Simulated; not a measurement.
These are the eigenvalues of the occupied orbitals of an atom or ion with whole-number occupations (eV). Method: Dirac Kohn-Sham, revPBE, spin-unpolarised, spherical densities, point nucleus; computed with a radial shooting solver on a logarithmic mesh with Libxc functionals.

1s1/2: -160679.0
2s1/2: -40741.90
3p1/2: -16890.47

Which element is it, and in what charge state? The configuration may be excited. Open shells, if any, fill j = l - 1/2 first.

Answer. Z = 101, mendelevium, charge +96: Md96+ in [He] 2s2 3p1. The list shows which subshells hold electrons but not how many an open one holds; the 1s level, -5904.8 hartree, gives Z - s = 108.7 by -(Z - s)^2/2, which with screening and relativity narrows Z to a few neighbours, and the depths of the outer levels then fix element, charge and occupations together.

The calculation behind this took 0.05 s of wall time on one thread (processor not recorded).
